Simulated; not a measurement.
`BN(C)C` + `CCO` → `BOCC` + `CNC` at 600 K and 1 bar (ligand exchange at a B–N bond).

Program: an electronic-structure code. Geometries: PBE0-D4/def2-TZVP. ΔE: electronic, gas phase. CCSD(T)/CBS adds triple-zeta CCSD(T) − MP2 to the extrapolated MP2 energy (def2 sets, frozen cores). Each species was taken in one conformer, which may not be the lowest.

```csv
species,CCSD(T)/CBS energy (Eh),H − E (kJ/mol),S (J/(mol·K))
`BN(C)C`,-160.43703,327.8,370.0
`CCO`,-154.88256,250.6,328.9
`BOCC`,-180.31191,292.8,376.1
`CNC`,-135.00321,284.6,333.5
```

H − E and S are ideal-gas, rigid-rotor, harmonic terms from PBE0-D4/def2-TZVP, for one conformer and one mirror image of each species. 1 Eh = 2625.50 kJ/mol, R = 8.31446 J/(mol·K).

By hand: ΔE, ΔH, ΔS and ΔG.

ΔE = (-180.31191) + (-135.00321) − (-160.43703) − (-154.88256) = 0.00447 Eh = 11.7 kJ/mol. Δ(H − E) = 292.8 + 284.6 − 327.8 − 250.6 = -1.0, so ΔH = 10.7 kJ/mol. ΔS = 376.1 + 333.5 − 370.0 − 328.9 = 10.7 J/(mol·K). ΔG = 10.7 − 600 × (10.7)/1000 = 4.3 kJ/mol.

By hand: the equilibrium constant, and the temperature at which ΔG would vanish if ΔH and ΔS stayed fixed.

log₁₀ K = −ΔG/(RT ln 10) = -0.4. ΔG = 0 at ΔH/ΔS = 1000 K, though so small a ΔS makes that figure unsure.

TΔS isn't small against ΔH here. The sign of ΔG lies within the doubt. A doubt of 5 kJ/mol in ΔE shifts log₁₀ K by 0.4 here. Other conformers and mirror images would add mixing entropy, several J/(mol·K) or more a flexible species. These are equilibria of isolated gas molecules and say nothing of rates. Largest T1 diagnostic: 0.013 (customary marks: 0.02 for closed shells, 0.045 for open ones).

Wall-clock times of runs on species here (9 to 12 atoms): PBE0-D4/def2-TZVP relaxation (4 runs), 12 to 36 s each; PBE0-D4/def2-TZVP vibrational analysis (4 runs), 63 s to 5 min each. They ran on 2 to 4 threads of Arm Neoverse V1 (where recorded). Some hosts were shared, so the times are rough. The program was a development build.
